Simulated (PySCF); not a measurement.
Isomers of C7H4NOP.

All values: PBE0/pcSseg-1 (PySCF) at GFN2-xTB geometries, gas phase, one conformer each.

(1) Rank by HOMO energy, highest first.
A. `[CH:1]#[C:2][c:3]1[cH:4][n:5][cH:6][p:7][c:8]1[CH:9]=[O:10]` with P7–C8–C9–O10 0°
B. `[N:1]#[C:2][c:3]1[cH:4][cH:5][c:6]([CH:7]=[O:8])[p:9][cH:10]1` with C5–C6–C7–O8 180°
C. `C#Cc1pc(C)oc1C#N`

(2) Rank by the highest Hirshfeld charge on any atom, highest value first.
A. `[CH:1]#[C:2][c:3]1[cH:4][p:5][cH:6][n:7][c:8]1[CH:9]=[O:10]` with N7–C8–C9–O10 180°
B. `C#Cc1pc(C)oc1C#N`
C. `[N:1]#[C:2][c:3]1[cH:4][cH:5][c:6]([CH:7]=[O:8])[p:9][cH:10]1` with C5–C6–C7–O8 180°
D. `[CH:1]#[C:2][c:3]1[cH:4][n:5][cH:6][p:7][c:8]1[CH:9]=[O:10]` with P7–C8–C9–O10 0°

(3) Rank by dipole moment, highest first.
A. `[CH:1]#[C:2][c:3]1[cH:4][p:5][cH:6][n:7][c:8]1[CH:9]=[O:10]` with N7–C8–C9–O10 180°
B. `N#Cc1oc(C)pc1C#C`
C. `[N:1]#[C:2][c:3]1[cH:4][cH:5][c:6]([CH:7]=[O:8])[p:9][cH:10]1` with C5–C6–C7–O8 180°

Answers

(1) C (-7.28 eV), A (-7.50 eV), B (-8.01 eV).

(2) C (+0.167 e), D (+0.147 e), A (+0.133 e), B (+0.102 e).

(3) B (3.92 D), C (2.75 D), A (2.27 D).

All values together:

```csv
SMILES,μ (D),HOMO (eV),LUMO (eV),lowest IAO charge (e),highest IAO charge (e),lowest Hirshfeld charge (e),highest Hirshfeld charge (e)
C#Cc1cncpc1C=O,2.83,-7.50,-3.11,-0.377 (O),+0.422 (P),-0.211 (O),+0.147 (P)
N#Cc1ccc(C=O)pc1,2.75,-8.01,-3.29,-0.382 (O),+0.475 (P),-0.213 (O),+0.167 (P)
C#Cc1cpcnc1C=O,2.27,-7.29,-3.06,-0.370 (O),+0.386 (P),-0.204 (O),+0.133 (P)
C#Cc1pc(C)oc1C#N,3.92,-7.28,-2.06,-0.434 (C),+0.311 (P),-0.191 (N),+0.102 (H)
```

Conformers: `[CH:1]#[C:2][c:3]1[cH:4][n:5][cH:6][p:7][c:8]1[CH:9]=[O:10]` with P7–C8–C9–O10 0°; `[N:1]#[C:2][c:3]1[cH:4][cH:5][c:6]([CH:7]=[O:8])[p:9][cH:10]1` with C5–C6–C7–O8 180°; `[CH:1]#[C:2][c:3]1[cH:4][p:5][cH:6][n:7][c:8]1[CH:9]=[O:10]` with N7–C8–C9–O10 180°.

Cost: 4 timed runs behind this (PBE0/pcSseg-1 NMR shielding; inputs of 14 atoms) took 29 s to 2.1 min of wall time each, on one thread of Arm Neoverse V2 (where recorded). Some hosts were shared with other jobs.
